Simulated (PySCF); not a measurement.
## ORD: `F[C@@H]1[SiH2]C[C@@H]1S[SiH3]`, C$_{3}$H$_{9}$FSSi$_{2}$

Cartesian coordinates in Å; atom numbers follow the order of the lines, from 1:
```xyz
16

F     0.2824   -0.2190   -1.5931
C    -0.5186   -0.6955   -0.5720
Si   -2.1872    0.1573   -0.1082
C    -1.3543   -0.3150    1.5491
C     0.0078   -0.4524    0.8492
S     0.9007    1.1371    1.0109
Si    2.5995    0.8574   -0.2776
H    -0.6109   -1.7724   -0.7560
H    -2.2224    1.5762   -0.4253
H    -3.3812   -0.5838   -0.5047
H    -1.6842   -1.2709    1.9547
H    -1.3408    0.4073    2.3601
H     0.6626   -1.2338    1.2403
H     2.8329   -0.5789   -0.3333
H     2.3376    1.4538   -1.5762
H     3.6685    1.5415    0.4382
```

Method used: TDDFT B3LYP/def2-SVPD circular dichroism and optical rotation, one conformer, gas phase (PySCF 2.14.0). Geometry: GFN2-xTB.

The molecule is flexible and this is one conformer; a measurement averages over conformers. States above about 6.6 eV (minus the energy of the highest occupied orbital) lie near or above the ionisation threshold and depend on the basis.

Stereocentres: C2 R, C5 S.

Q: What is the specific rotation at 633, 589.3, 546, 436, 405, 365, 355 nm?

A: [α] in deg dm⁻¹ (g/mL)⁻¹:
| λ (nm) | origin-invariant length gauge | modified velocity gauge | length gauge (centre of mass) | isotropic polarisability (au) |
| --- | --- | --- | --- | --- |
| 633 | -109.9 | -100.7 | -110.3 | 112.4 |
| 589.3 | -128.6 | -117.8 | -129.2 | 112.9 |
| 546 | -152.5 | -139.6 | -153.2 | 113.6 |
| 436 | -258.9 | -236.6 | -260.1 | 116.4 |
| 405 | -311.8 | -284.9 | -313.5 | 117.7 |
| 365 | -413.1 | -377.6 | -415.5 | 119.9 |
| 355 | -447.8 | -409.4 | -450.4 | 120.7 |

Q: And for the mirror image at 589.3 nm?

A: +128.6 deg dm⁻¹ (g/mL)⁻¹ (origin-invariant length gauge): the same size and the opposite sign.

Q: What is the molar rotation [Φ] = [α]·M/100 of the geometry above at 589.3 nm?

A: With M = 152.33 g/mol, -195.9 deg cm² dmol⁻¹ (origin-invariant length gauge).

The first excitation lies at 5.28 eV (235 nm) with R = -8.3 × 10⁻⁴⁰ esu² cm² (velocity form).

Time and hardware: the PySCF run behind this (16 atoms in its input) took 1.9 min on one thread of Arm Neoverse V2, with a peak memory of 0.99 GiB. The host was shared with other jobs.
